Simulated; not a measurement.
All-electron atom: Np XL in [Kr] 4d10 4f8.

Method: non-relativistic Kohn-Sham, LDA (Slater exchange, Perdew-Wang correlation), spin-unpolarised, spherical densities, point nucleus; relativity is left out, which matters for an element this heavy; computed with a radial shooting solver on a logarithmic mesh with Libxc functionals.

Energy parts (hartree):
part                       energy
total                 -25482.8374
kinetic                25477.6957
electron-nucleus      -57438.5823
Hartree                 6850.6881
exchange-correlation    -372.6388

Orbitals (lengths in bohr, moments of r in powers of bohr; r(90%) holds 90 % of the orbital's charge):
orbital  occ.  eigenvalue (hartree)  <1/r>       <r^4>  r(90%)
1s          2             -3827.168  92.40   3.143e-07  0.0289
2s          2             -709.4096  21.93  0.00004903   0.104
2p          6             -688.5331  21.98  0.00003034  0.0924
3s          2             -218.2080  8.682    0.001539   0.245
3p          6             -208.0419  8.648    0.001329   0.237
3d         10             -189.0546  8.593   0.0008426   0.212
4s          2             -89.98358  4.113     0.02517   0.490
4p          6             -85.25505  4.053     0.02510   0.491
4d         10             -76.52220  3.936     0.02401   0.488
4f          8             -64.79521  3.754     0.01921   0.465

The highest occupied level is 4f at -1763.2 eV. Virial ratio -V/T = 2.00020. The electron density at the nucleus is 5.795e+05 e/bohr^3. For comparison, the ionisation energy in NIST's Atomic Spectra Database is 1740 eV (theoretical). In exact Kohn-Sham theory the highest level is minus the ionisation energy; the functional's error, spin-orbit coupling or QED terms that a run lacks, the filling of open shells and the uncertainty of a tabulated value can all part the two. The density falls to 0.001 e/bohr^3 at r = 1.00 bohr.

Beside tabulated values, note that spin-unpolarised runs miss the spin-polarisation part of the exchange energy of open shells.

The calculation behind this took 0.07 s on one thread (processor not recorded).
